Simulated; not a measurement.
Species: Rh3+. Configuration: [Kr] 4d6.

Calculated with a radial shooting solver on a logarithmic mesh with Libxc functionals: non-relativistic Kohn-Sham, B86b exchange with PBE correlation, spin-unpolarised, spherical densities, point nucleus; relativity is left out, which matters for an element this heavy.

Energy parts (eV):
part                       energy
total                 -127512.524
kinetic                127458.193
electron-nucleus      -302065.052
Hartree                 50771.018
exchange-correlation    -3676.683

Orbitals (lengths in bohr, moments of r in powers of bohr; <r^-3> diverges for s and p1/2; r(90%) holds 90 % of the orbital's charge):
| orbital | occ. | eigenvalue (eV) | <r^-3> | <r^4> | r(90%) | <r^2> |
|---|---|---|---|---|---|---|
| 1s | 2 | -22412.22 | - | 5.950e-06 | 0.0602 | 0.001533 |
| 2s | 2 | -3219.166 | - | 0.001106 | 0.227 | 0.02548 |
| 2p | 6 | -2987.078 | 2885 | 0.0007349 | 0.204 | 0.01931 |
| 3s | 2 | -603.2062 | - | 0.05277 | 0.593 | 0.1856 |
| 3p | 6 | -511.3005 | 495.1 | 0.05325 | 0.595 | 0.1818 |
| 3d | 10 | -341.9937 | 75.82 | 0.05031 | 0.586 | 0.1633 |
| 4s | 2 | -112.9452 | - | 1.916 | 1.45 | 1.132 |
| 4p | 6 | -84.7569 | 80.02 | 2.707 | 1.58 | 1.320 |
| 4d | 6 | -40.0133 | 7.821 | 8.333 | 2.10 | 2.169 |

The highest occupied level is 4d at -40.013 eV. The density falls to 0.001 e/bohr^3 at r = 3.16 bohr.

Timing: the run behind this needed 0.09 s (wall time) on one thread (processor not recorded).
